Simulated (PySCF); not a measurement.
Molecule: SMILES CC(C)(C)C(=O)F, C₅H₉FO.

Geometry:
```
atom   x (Å)   y (Å)   z (Å)
  C1   0.178   1.348  -0.702
  C2  -0.059   0.036   0.038
  C3  -0.380  -1.095  -0.949
  C4   1.165  -0.341   0.884
  C5  -1.239   0.210   0.969
  O6  -1.900   1.174   1.152
  F7  -1.505  -0.925   1.642
  H8   0.372   2.171   0.001
  H9   1.045   1.249  -1.371
 H10  -0.697   1.627  -1.307
 H11   0.470  -1.237  -1.632
 H12  -1.266  -0.856  -1.556
 H13  -0.565  -2.043  -0.425
 H14   1.409   0.450   1.610
 H15   0.998  -1.277   1.434
 H16   2.037  -0.478   0.227
```

Geometry PBE0-D3(BJ)/def2-SVP throughout; GIAO in PySCF, gas phase, one conformer, non-relativistic; equivalent atoms averaged; basis pcSseg-1.

For orientation, KT2 gives these shifts δ (against TMS, H2O, CFCl3 at the same level): C5 165.9, C2 40.8, C1/C3/C4 28.4, O6 413.7, F7 -3.4, H8/H9/H10/H11/H12/H13/H14/H15/H16 1.25 ppm.

A run gave: C5 163.6, C2 39.8, C1/C3/C4 27.7, O6 409.5, F7 5.0, H8/H9/H10/H11/H12/H13/H14/H15/H16 1.23 ppm (shifts δ (against TMS, H2O, CFCl3 at the same level)).

Which functional was used in that run?
A. KT3
B. B3LYP
C. LDA
D. BP86

Answers

A. C5 tells them apart best: KT3 gives 163.6, B3LYP gives 176.8, LDA gives 180.2, BP86 gives 174.4 ppm.

Wall times with 16 atoms in the input: B3LYP/pcSseg-1 NMR shielding, 27 s; LDA/pcSseg-1 NMR shielding, 46 s; BP86/pcSseg-1 NMR shielding, 54 s; KT3/pcSseg-1 NMR shielding, 55 s; KT2/pcSseg-1 NMR shielding, 56 s. They ran on one thread of Intel Xeon Platinum 8175M. The times give a sense of scale, and aren't a controlled comparison. The hosts were shared, so the times are rough.
